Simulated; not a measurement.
Reactions of `[CH3][Zn][F]`.

Isolated molecules relaxed with PBE0-D4/def2-TZVP; ΔE leaves out vibrations. CCSD(T)/CBS is the MP2 limit (def2-TZVPP, def2-QZVPP) plus CCSD(T) − MP2 in def2-TZVPP, frozen cores. This one scheme is used for every species. def2 core potentials past Kr. For Sn, V outer-core shells are correlated without core-valence functions, which leaves a few kJ/mol of doubt a bond. Scalar relativity is left out up to krypton. One conformer a species, not always the lowest.

Q: Order these by ΔE at CCSD(T)/CBS, lowest first. (Estimate.)
A. `[CH3][Zn][F]` + `[NH]=[V]([F])([Cl])[Cl]` → `[F][Zn][Cl]` + `[CH3][V](=[NH])([F])[Cl]`
B. `[CH3][Zn][F]` + `F[SiH2]C(F)S` → `[CH3][Zn][CH](F)S` + `F[SiH2]F`
C. `[CH3][Zn][F]` + CH₃OH → `O[CH2][Zn][F]` + CH₄
D. `[CH3][Zn][F]` + `C=C=NCS` → `[F][Zn][CH2]S` + `C=C=NC`
E. `[CH3][Zn][F]` + `Oc1ccccc1` → `COc1ccccc1` + `[F][ZnH]`
F. `[CH3][Zn][F]` + `C#C[CH](C)[SnH3]` → `C#[C][Zn][F]` + `C[CH](C)[SnH3]`
G. `[CH3][Zn][F]` + `COB(O)O` → `OB(O)[O][Zn][F]` + `CC`

A: G (-85.9 kJ/mol), B (-51.7 kJ/mol), F (-15.6 kJ/mol), A (+0.3 kJ/mol), D (+14.9 kJ/mol), C (+23.1 kJ/mol), E (+77.6 kJ/mol).

Largest T1 diagnostic: 0.031, for `[NH]=[V]([F])([Cl])[Cl]`, so its coupled-cluster energy is less sure.

Wall times of runs on species here: PBE0-D4/def2-TZVP vibrational analysis (19 runs), 1.7 s to 4.5 min each. They ran on 2 to 4 threads of various AMD EPYC, Arm Neoverse and Intel Xeon processors (where recorded), plus one NVIDIA H100 GPU for 2 of the runs. Some shared hosts and GPUs; development build.
